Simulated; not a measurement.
Species: Cf7+. Configuration: [Rn] 5f5. All-electron calculation, scalar-relativistic Kohn-Sham, PBEsol, spin-polarised, spherical densities, finite nucleus; open shells are filled with parallel spins first (spin-orbit coupling, left out, can overturn this in heavy ions); Fermi nuclear charge, rms radius 5.84 fm (estimated from 0.836 A^(1/3) + 0.57 fm). Program: a radial shooting solver on a logarithmic mesh with Libxc functionals.

Normalised radial functions P(r) = r R(r), r in bohr:

```
   r/bohr * 5d up, o 6s down, + 6p up (the largest magnitude, 1.35, reaches the edge; | marks zero, & curves that meet)
0.0005131                             &o
0.0006843                             &o
0.0009127                             & o
 0.001217                             & o
 0.001624                             & o
 0.002165                             &  o
 0.002888                             &  o
 0.003852                             *+ o
 0.005138                             *+ o
 0.006853                             *+ o
  0.00914                             * &
  0.01219                             *o +
  0.01626                            o|* +
  0.02169                          o  | * +
  0.02892                         o   |  *+
  0.03858                         o   |  +  *
  0.05145                           o |+      *
  0.06862                          +  |  o       *
  0.09153                        +    |     o   *
   0.1221                         +   |   o*
   0.1628                        * o  |+
   0.2172               *    o        |      +
   0.2896               *         o   |     +
   0.3863                         +   *       o
   0.5152                  +          |           o     *
   0.6872                       +     o                          *
   0.9166            o                |        +            *
    1.222       o                     |          *        +
     1.63               o             |  *              +
    2.175                        o    |*       +
      2.9                            o* +
    3.869                             &
```

5d up: eigenvalue -234.77 eV, 2 radial nodes at r = 0.143, 0.385 bohr, <r> = 0.760 bohr, 90 % of the charge inside 1.10 bohr. 6s down: eigenvalue -149.79 eV, 5 radial nodes at r = 0.0137, 0.0571, 0.147, 0.321, 0.683 bohr, <r> = 1.22 bohr, 90 % of the charge inside 1.71 bohr. 6p up: eigenvalue -113.59 eV, 4 radial nodes at r = 0.0546, 0.155, 0.352, 0.776 bohr, <r> = 1.43 bohr, 90 % of the charge inside 2.01 bohr.

Time and hardware: the run behind this took 0.3 s of wall time on one thread (processor not recorded).
